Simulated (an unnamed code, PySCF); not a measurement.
Gas-phase reaction (SMILES): Cl[SiH](Cl)O[SiH](Cl)Cl + 6 [H][H] (H2) -> 4 Cl (HCl) + O (H2O) + 2 [SiH4] (SiH4); energy of full hydrogenation.

Structures are relaxed separately at B3LYP-D3(BJ)/def2-TZVP in the unnamed code, one conformer each, not searched for the lowest. Valence correlation only, unless marked. No spin-orbit coupling. No relativistic terms. CBS(X,Y): correlation extrapolated as X^-3; Hartree-Fock from the larger set. Thermal terms are rigid-rotor harmonic-oscillator values from B3LYP-D3(BJ) frequencies (unnamed code or PySCF) at 298.15 K and 1 atm. 1 Eh = 627.5095 kcal/mol.

| species | E, CCSD(T)/CBS(cc-pV(T+d)Z,cc-pV(Q+d)Z) (unnamed code) (Eh) | E, wB97M-V/def2-TZVPD (unnamed code) (Eh) | H - E (Eh) |
|---|---|---|---|
| Cl[SiH](Cl)O[SiH](Cl)Cl | -2493.95144 | -2496.51081 | 0.04136 |
| [H][H] (H2) | -1.17450 | -1.16077 | 0.01336 |
| Cl (HCl) | -460.37849 | -460.79070 | 0.01000 |
| O (H2O) | -76.37426 | -76.43347 | 0.02495 |
| [SiH4] (SiH4) | -291.45815 | -291.84546 | 0.03520 |

Question: Work out ΔE and ΔH at 298.15 K at the first level, then ΔH at the second.

Answer: 
1. ΔE = [4×(-460.37849) + (-76.37426) + 2×(-291.45815)] - [(-2493.95144) + 6×(-1.17450)] = 0.19392 Eh = 121.7 kcal/mol at CCSD(T)/CBS(cc-pV(T+d)Z,cc-pV(Q+d)Z).
2. The terms H - E add up to 0.01383 Eh, so ΔH = (0.19392 + (0.01383))×627.5095 = 130.4 kcal/mol.
3. At wB97M-V/def2-TZVPD the same steps give ΔE = 118.1 and ΔH = 126.8 kcal/mol, a shift of -3.6 from the first level.
4. These values are not checked against measurement here, since the tables used lack a sound gas-phase enthalpy of formation for at least one species.
